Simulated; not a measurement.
Reactions of CH8SSi2, SMILES `C[SiH2]S[SiH3]`.

Calculated with an electronic-structure code (gas phase, PBE0-D4/def2-TZVP geometries, no zero-point term in ΔE). CCSD(T)/CBS adds triple-zeta CCSD(T) − MP2 to the extrapolated MP2 energy (def2 sets, frozen cores). This one scheme is used for every species. DFT in def2-TZVPP. No spin–orbit coupling; open shells (•) take unrestricted orbitals. For Ga, Se outer-core shells are correlated without core-valence functions, which leaves a few kJ/mol of doubt a bond. Scalar relativity is left out up to krypton. Each species was taken in one conformer, which may not be the lowest.

```json
{"reaction": "`C[SiH2]S[SiH3]` + `CC[SeH]` → `CC[Se][SiH2]C` + `[SiH3]S`", "ωB97M-V (kJ/mol)": "6", "ωB97X-V (kJ/mol)": "6", "PBE0-D4 (kJ/mol)": "5", "CCSD(T)/CBS(def2) (kJ/mol)": "3"}
{"reaction": "`C[SiH2]S[SiH3]` + `C=CCSC=C` → `C=CS[SiH2]C` + `C=CCS[SiH3]`", "ωB97M-V (kJ/mol)": "19", "ωB97X-V (kJ/mol)": "19", "PBE0-D4 (kJ/mol)": "19", "CCSD(T)/CBS(def2) (kJ/mol)": "19"}
{"reaction": "`C[SiH2]S[SiH3]` + `BO` → `C[SiH2]BO` + `[SiH3]S`", "ωB97M-V (kJ/mol)": "95", "ωB97X-V (kJ/mol)": "91", "PBE0-D4 (kJ/mol)": "91", "CCSD(T)/CBS(def2) (kJ/mol)": "95"}
{"reaction": "`C[SiH2]S[SiH3]` + `COB(C)S` → `CO[SiH2]S[SiH3]` + `CB(C)S`", "ωB97M-V (kJ/mol)": "27", "ωB97X-V (kJ/mol)": "26", "PBE0-D4 (kJ/mol)": "29", "CCSD(T)/CBS(def2) (kJ/mol)": "26"}
{"reaction": "`C[SiH2]S[SiH3]` + `[CH3][Al]([Cl])[GaH2]` → `[CH3][Al]([SiH3])[Cl]` + `C[SiH2][S][GaH2]`", "ωB97M-V (kJ/mol)": "-27", "ωB97X-V (kJ/mol)": "-31", "PBE0-D4 (kJ/mol)": "-32", "CCSD(T)/CBS(def2) (kJ/mol)": "-31"}
{"reaction": "`C[SiH2]S[SiH3]` + `C[SiH](S)Cl` → `C[SiH2]S[SiH](C)Cl` + `[SiH3]S`", "ωB97M-V (kJ/mol)": "-4", "ωB97X-V (kJ/mol)": "-3", "PBE0-D4 (kJ/mol)": "-4", "CCSD(T)/CBS(def2) (kJ/mol)": "-4"}
{"reaction": "`C[SiH2]S[SiH3]` + `F[C](F)F`• → `C[SiH2]S[SiH2]`• + `FC(F)F`", "ωB97M-V (kJ/mol)": "-76", "ωB97X-V (kJ/mol)": "-70", "PBE0-D4 (kJ/mol)": "-78", "CCSD(T)/CBS(def2) (kJ/mol)": "-80"}
{"reaction": "`C[SiH2]S[SiH3]` + `C=O` → `C[SiH2]C=O` + `[SiH3]S`", "ωB97M-V (kJ/mol)": "81", "ωB97X-V (kJ/mol)": "80", "PBE0-D4 (kJ/mol)": "84", "CCSD(T)/CBS(def2) (kJ/mol)": "84"}
```

Largest T1 diagnostic: 0.015, for `C=O`.

Wall-clock times of runs on species here (4 to 15 atoms): PBE0-D4/def2-TZVPP single point (22 runs), 0.35 to 13 s each on 2 to 4 threads, plus one NVIDIA H100 GPU for 3 of the runs; B97M-V/def2-TZVPP single point (19 runs), 1.1 to 21 s each on 2 to 4 threads; CCSD(T)/def2-TZVPP single point (22 runs), 1 s to 7.1 min each on 2 to 4 threads, plus one NVIDIA H100 GPU for 6 of the runs; PBE0-D4/def2-TZVP vibrational analysis (19 runs), 4 s to 3.7 min each on 2 to 4 threads, plus one NVIDIA H100 GPU for 3 of the runs. They ran on various AMD EPYC and Arm Neoverse processors (where recorded). Some hosts and some GPUs were shared, so the times are rough. The program was a development build.
